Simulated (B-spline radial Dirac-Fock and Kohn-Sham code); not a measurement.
Model: a relativistic central-field model (Hartree-Slater potential of the initial state, Latter tail, multipole expansion of the photon field, Dirac-Fock thresholds). Program: a radial B-spline solver. Kinetic energies are from the vacuum level. Open shells are spread statistically over j, without multiplet splitting. Without correlation, outer binding energies are uncertain by a few eV, most for open f shells.

Q: A free atom or ion in its tabulated ground configuration is ionised with 8490 eV photons and gives these photoelectron lines. Identify it and assign the lines.

| kinetic energy (eV) | relative cross section |
| --- | --- |
| 431.6 | 16.9 |
| 884.8 | 25.2 |
| 2496.0 | 67.4 |
| 3188.2 | 78.3 |
| 3486.9 | 100.0 |
| 6181.8 | 6.3 |
| 6394.2 | 8.5 |
| 6841.2 | 18.8 |
| 7172.2 | 16.4 |
| 7250.2 | 20.9 |
| 7687.5 | 5.2 |
| 7708.8 | 6.2 |
| 7849.5 | 1.9 |
| 7940.7 | 2.4 |
| 8058.5 | 5.0 |
| 8194.4 | 3.7 |
| 8212.2 | 4.6 |
| 8309.3 | 0.46 |
| 8342.7 | 0.53 |
| 8365.2 | 0.62 |
| 8368.0 | 1.0 |
| 8368.4 | 0.73 |

A: Lr⁷⁺, [Rn] 5f10. Binding energies are hν less the kinetic energy: 3s 8058.4 eV, 3p1/2 7605.2 eV, 3p3/2 5994.0 eV, 3d3/2 5301.8 eV, 3d5/2 5003.1 eV, 4s 2308.2 eV, 4p1/2 2095.8 eV, 4p3/2 1648.8 eV, 4d3/2 1317.8 eV, 4d5/2 1239.8 eV, 4f5/2 802.5 eV, 4f7/2 781.2 eV, 5s 640.5 eV, 5p1/2 549.3 eV, 5p3/2 431.5 eV, 5d3/2 295.6 eV, 5d5/2 277.8 eV, 6s 180.7 eV, 6p1/2 147.3 eV, 5f5/2 124.8 eV, 6p3/2 122.0 eV, 5f7/2 121.6 eV.

Q: A free atom or ion in its tabulated ground configuration is ionised with 4000 eV photons and gives these photoelectron lines. Identify it and assign the lines.

```csv
kinetic energy (eV),relative cross section
2689.2,100.0
3902.2,5.6
3943.4,0.42
3943.7,0.82
3993.4,0.31
```

A: Mg, [Ne] 3s2. Binding energies are hν less the kinetic energy: 1s 1310.8 eV, 2s 97.82 eV, 2p1/2 56.57 eV, 2p3/2 56.30 eV, 3s 6.62 eV.

Q: A free atom or ion in its tabulated ground configuration is ionised with 1640 eV photons and gives these photoelectron lines. Identify it and assign the lines.

| kinetic energy (eV) | relative cross section |
| --- | --- |
| 794.3 | 28.3 |
| 917.8 | 38.4 |
| 956.3 | 77.0 |
| 1172.6 | 69.3 |
| 1180.1 | 100.0 |
| 1492.8 | 6.3 |
| 1534.8 | 6.9 |
| 1541.4 | 13.5 |
| 1607.4 | 7.2 |
| 1608.2 | 10.3 |
| 1623.0 | 0.66 |

A: In⁺, [Kr] 4d10 5s2. Binding energies are hν less the kinetic energy: 3s 845.7 eV, 3p1/2 722.2 eV, 3p3/2 683.7 eV, 3d3/2 467.4 eV, 3d5/2 459.9 eV, 4s 147.2 eV, 4p1/2 105.2 eV, 4p3/2 98.59 eV, 4d3/2 32.63 eV, 4d5/2 31.78 eV, 5s 17.02 eV.

Q: A free atom or ion in its tabulated ground configuration is ionised with 2150 eV photons and gives these photoelectron lines. Identify it and assign the lines.

| kinetic energy (eV) | relative cross section |
| --- | --- |
| 1499.3 | 44.4 |
| 1597.4 | 52.2 |
| 1617.5 | 100.0 |
| 1790.6 | 46.1 |
| 1794.2 | 66.4 |
| 1981.2 | 8.8 |
| 2014.6 | 8.7 |
| 2018.0 | 16.7 |
| 2062.1 | 0.58 |
| 2062.5 | 0.84 |

A: Tc⁶⁺, [Kr] 4d1. Binding energies are hν less the kinetic energy: 3s 650.7 eV, 3p1/2 552.6 eV, 3p3/2 532.5 eV, 3d3/2 359.4 eV, 3d5/2 355.8 eV, 4s 168.8 eV, 4p1/2 135.4 eV, 4p3/2 132.0 eV, 4d3/2 87.92 eV, 4d5/2 87.50 eV.

Values without a named source are computed, but for edge energies of neutral atoms, which are taken from tables.

Timing: of two of the runs behind this, the shorter took 3 s of wall time and the longer 3.7 s, on one thread of Intel Xeon 6975P-C (Granite Rapids) or Intel Xeon Platinum 8259CL (Skylake/Cascade Lake). The hosts were shared with other jobs.
